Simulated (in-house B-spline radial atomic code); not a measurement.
Radial electron density of Fr8+, [Xe] 4f14 5d10 6s1. Level of theory: scalar-relativistic (X2C) PBE, spin-polarised, spherical fractional occupations, Fermi nucleus of rms radius 5.6951 fm; calculated with a radial B-spline atomic code at the basis-set limit.

One-electron X2C: radii and densities carry no picture-change correction, so inner-shell <1/r> comes out high (for 1s by about 2 % at Z = 33, 5 % at 54, 10 % at 75, 30 % at 118) and <r> low.

Columns: r (bohr), 4πr²n(r) (electrons per bohr), bar.

```
 0.00023    4.578 #
0.000285    6.057 ##
0.000353     7.96 ##
0.000438    10.43 ###
0.000542    13.55 ####
0.000672    17.55 #####
0.000833    22.59 ######
 0.00103     28.8 ########
 0.00128    36.64 ##########
 0.00159     46.1 ############
 0.00196    56.87 ###############
 0.00243    69.51 ##################
 0.00302    83.53 ######################
 0.00374    97.78 ##########################
 0.00463    111.3 #############################
 0.00574    122.4 ################################
 0.00712    129.3 ##################################
 0.00882    130.3 ##################################
  0.0109    125.5 #################################
  0.0135    116.9 ###############################
  0.0168    109.3 #############################
  0.0208    109.7 #############################
  0.0258    122.4 ################################
   0.032    144.6 ######################################
  0.0396      164 ###########################################
  0.0491    166.4 ############################################
  0.0608    149.7 ########################################
  0.0754    132.5 ###################################
  0.0934    137.1 ####################################
   0.116    156.2 #########################################
   0.143    153.5 #########################################
   0.178    118.7 ###############################
    0.22    93.87 #########################
   0.273    103.1 ###########################
   0.338      110 #############################
   0.419    83.68 ######################
    0.52    49.22 #############
   0.644    34.55 #########
   0.798    30.47 ########
   0.989    22.48 ######
    1.23    11.93 ###
    1.52    4.836 #
    1.88     1.49 
    2.33   0.3204 
    2.89   0.0406 
    3.58 0.002464 
    4.44 5.613e-05 
     5.5 3.523e-07
```

On this grid the curve has 4 maxima, near 0.00882, 0.0491, 0.116, 0.338 bohr.

The 6s up radial function P(r) = rR(r), positive near the nucleus:

```tsv
r (bohr)	P
0.00023	0.03262
0.000353	0.04296
0.000542	0.05593
0.000833	0.07196
0.00128	0.09106
0.00196	0.1121
0.00302	0.1327
0.00463	0.1459
0.00712	0.1399
0.0109	0.09812
0.0168	0.004954
0.0258	-0.1218
0.0396	-0.1957
0.0608	-0.07864
0.0934	0.1998
0.143	0.2089
0.22	-0.2528
0.338	-0.246
0.52	0.4703
0.798	0.2235
1.23	-0.828
1.88	-0.8006
2.89	-0.1849
4.44	-0.007406
```

Time and hardware: the run behind this took 0.35 s of wall time on one thread (processor not recorded).
